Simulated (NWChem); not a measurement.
```json
[
 {"": "A", "SMILES": "[SiH]S", "formula": "SiH2S, singlet", "geometry optimised at": "PBE0/def2-SVP"},
 {"": "B", "SMILES": "S[Si]Cl", "formula": "SiHSCl, singlet", "geometry optimised at": "PBE0/def2-SVP"},
 {"": "C", "SMILES": "S[Si]F", "formula": "SiHSF, singlet", "geometry optimised at": "PBE0/def2-SVP"},
 {"": "D", "SMILES": "Br[Si]S", "formula": "SiHSBr, singlet", "geometry optimised at": "PBE0/def2-SVP"}
]
```

Task: Rank by static isotropic polarisability, lowest first, as NWChem gives it at PBE0/def2-SVPD. Flexible species stand in one conformer each, which need not be the lowest.

Result: C (52.5 bohr³), A (55.4 bohr³), B (67.0 bohr³), D (75.7 bohr³)
